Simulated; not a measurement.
Neutral actinium inside a hard spherical wall (all orbitals vanish at R), configuration held at [Rn] 6d1 7s2 and not refilled when levels cross. Method: scalar-relativistic Kohn-Sham, PBEsol, spin-polarised, spherical densities, point nucleus; open shells are filled with parallel spins first (spin-orbit coupling, left out, can overturn this in heavy ions); computed with a radial shooting solver on a logarithmic mesh with Libxc functionals. Eigenvalues in eV for spin up, with the zero of energy where the potential of the charges vanishes at infinity; a dash marks a level that is unbound or too diffuse for the functional's potential to be trusted. A positive occupied level is held by the wall or, in an anion where self-interaction has pushed it up, behind a barrier. The pressure on the wall is -dE/dV.

R (bohr),E (hartree),kinetic (hartree),e(6s),e(6p),e(7s),e(6d),"e(7p, empty)","e(7d, empty)",pressure (GPa)
free,-25697.4483,29857.067,-40.685,-20.250,-4.147,-2.462,-1.257,-,0
15,-25697.4482,29857.068,-40.681,-20.246,-4.145,-2.458,-1.239,1.102,0.000288
7,-25697.3833,29857.453,-39.036,-18.694,-2.579,-1.011,1.813,9.652,2.94
6,-25697.2786,29857.943,-37.693,-17.463,-0.757,0.359,4.913,15.536,10.8
3.5,-25694.4900,29869.433,-24.915,-4.746,31.139,18.814,49.331,78.196,800
3,-25691.1933,29881.786,-15.986,5.848,60.367,34.689,85.427,122.93,2570
2.5,-25682.9103,29910.714,2.274,29.074,121.69,68.396,157.60,207.84,9810
2,-25658.6833,29990.715,50.289,90.560,266.05,150.41,320.70,390.03,48600
1.5,-25569.1485,30261.256,219.70,294.11,674.03,389.41,764.19,859.73,358000

Cost: 9 timed runs behind this needed 0.44 to 0.49 s of wall time each (median 0.46 s), on one thread (processor not recorded).
